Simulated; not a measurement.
Ideal-gas functions of CH₅FGeSe, SMILES `[CH3][GeH]([F])[SeH]` at 400 K and 1 bar, from a frequency run at PBE0-D4/def2-TZVP.

Molar mass 187.62 g/mol, point group C1 (symmetry number 1), electronic degeneracy 1, moments of inertia 97.972, 340.217, 394.298 u Å². Harmonic wavenumbers (cm⁻¹, unscaled): 115, 130, 164, 171, 199, 296, 577, 620, 677, 702, 746, 817, 849, 1264, 1446, 1449, 2166, 2443, 3068, 3164, 3168.

Use S(trans) = R[1.5 ln M + 2.5 ln T − 1.1517]; rotational temperatures θ = 24.2544 K / I; S(rot) = R[ln(√π/σ · √(T³/θAθBθC)) + 1.5]; for each mode x = 1.438777 ν̃/T, S = R[x/(eˣ − 1) − ln(1 − e⁻ˣ)] and H = RT x/(eˣ − 1); 1 cm⁻¹ = 0.0119627 kJ/mol; R = 8.31446 J/(mol·K).

Q: By hand: the entropy, in J/(mol·K).

A: Translation 180.2. Rotation: θ = 0.2476, 0.0713, 0.0615 K, giving 120.3. Vibration, mode by mode: 15.71, 14.71, 12.82, 12.49, 11.27, 8.18, 3.59, 3.18, 2.71, 2.52, 2.22, 1.82, 1.66, 0.49, 0.29, 0.28, 0.03, 0.01, 0.00, 0.00, 0.00, in all 94.0. Electronic 0.0. Sum 394.5 J/(mol·K).

Q: By hand: H − E and G − E in kJ/mol, counted from the electronic energy.

A: Zero-point energy ½ × 24231 × 0.0119627 = 144.9; thermal vibration 19.7; translation, rotation and pV give 4 RT = 13.3. H − E = 177.9 kJ/mol, and G − E = 177.9 − 400 × 394.5/1000 = 20.1 kJ/mol.

Vibration gives 24 % of the entropy, 30.4 J/(mol·K) of it from the modes under 150 cm⁻¹: soft modes count most, and the harmonic formula is weakest for them. The sum counts one conformer and one mirror image; others add a mixing term.

Wall times of runs on this molecule (9 atoms): PBE0-D4/def2-TZVP relaxation, 42 s; PBE0-D4/def2-TZVP vibrational analysis, 3 min. They ran on 4 threads of Arm Neoverse V1. The hosts were shared, so the times are rough. The program was a development build.
